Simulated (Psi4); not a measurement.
I$_{3}$Zr (SMILES [I][Zr]([I])[I]), doublet, geometry from GFN2-xTB (such geometries of metal compounds can be far from the true shape) (the multiplicity is a formal guess) (all electrons, no relativity); MN15/3-21G in Psi4.

This input is right and runs as meant.

Input for Psi4:
```
memory 2 GB

molecule mol {
0 2
  Zr   -0.368387    0.352513    0.734126
  I    -1.910941   -1.656243   -0.437396
  I     0.065797    2.210465   -1.302178
  I     2.123172   -0.820269    1.185517
}

set basis 3-21g
set reference uks
set scf_type pk

energy('mn15')
print_variables()
```

It converges to -24197.43990 Eh.

Edit:
```diff
 set reference uks
-set scf_type pk
+set scf_type conv
```

Task: What does the program do after this edit?

Result: scf_type has a value that isn't offered. The program stops before any SCF cycle: `Fatal Error: CONV is not a valid choice`.

Edit:
```diff
-set basis 3-21g
+set basis 6-311g**
 set reference uks
```

Task: Predict the outcome of the edited job.

Result: 6-311G** has no functions for one of the elements. The program stops before any SCF cycle: `psi4.driver.qcdb.exceptions.BasisSetNotFound: BasisSet::construct: Unable to find a basis set for atom 1 for key BASIS among:`.

Edit:
```diff
 set scf_type pk
+set max_iter df
```

Task: What happens when this is run?

Result: An option was typed that Psi4 doesn't have. The program stops before any SCF cycle: `Fatal Error: MAX_ITER is not a valid option.`.

Edit:
```diff
 set scf_type pk
+set maxiter 4
```

Task: Predict the outcome of the edited job.

Result: maxiter is too small. The run doesn't converge: `Could not converge SCF iterations in 4 iterations.`.
